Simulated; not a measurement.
Q: These are the eigenvalues of the occupied orbitals of an atom or ion with whole-number occupations (Ry). Method: Dirac Kohn-Sham, XLYP, spin-unpolarised, spherical densities, finite nucleus; Fermi nuclear charge, rms radius of each element as measured or else 0.836 A^(1/3) + 0.57 fm; computed with a radial shooting solver on a logarithmic mesh with Libxc functionals.

| orbital | eigenvalue |
|---|---|
| 1s1/2 | -7848.629 |
| 2s1/2 | -1448.362 |
| 2p1/2 | -1396.305 |
| 2p3/2 | -1157.390 |
| 3s1/2 | -361.8591 |
| 3p1/2 | -337.9553 |
| 3p3/2 | -283.4058 |
| 3d3/2 | -244.6447 |
| 3d5/2 | -233.3884 |
| 4s1/2 | -90.63252 |
| 4p1/2 | -79.92809 |
| 4p3/2 | -65.95388 |
| 4d3/2 | -48.65143 |
| 4d5/2 | -46.06055 |
| 4f5/2 | -23.38623 |
| 4f7/2 | -22.73374 |
| 5s1/2 | -20.22295 |
| 5p1/2 | -16.18562 |
| 5p3/2 | -13.04715 |
| 5d3/2 | -7.14448 |
| 5d5/2 | -6.69028 |
| 6s1/2 | -3.97209 |
| 6p1/2 | -2.84244 |
| 6p3/2 | -2.33391 |
| 7s1/2 | -1.07938 |

Which element is it, and in what charge state? The configuration may be excited. Open shells, if any, are shared by 2j + 1.

A: Z = 89, actinium, charge +2: Ac2+ in [Rn] 7s1. The list shows which subshells hold electrons but not how many an open one holds; the 1s level, -3924.3 hartree, gives Z - s = 88.6 by -(Z - s)^2/2, which with screening and relativity narrows Z to a few neighbours, and the depths of the outer levels then fix element, charge and occupations together.

Cost: the calculation behind this took 0.22 s (wall time) on one thread (processor not recorded).
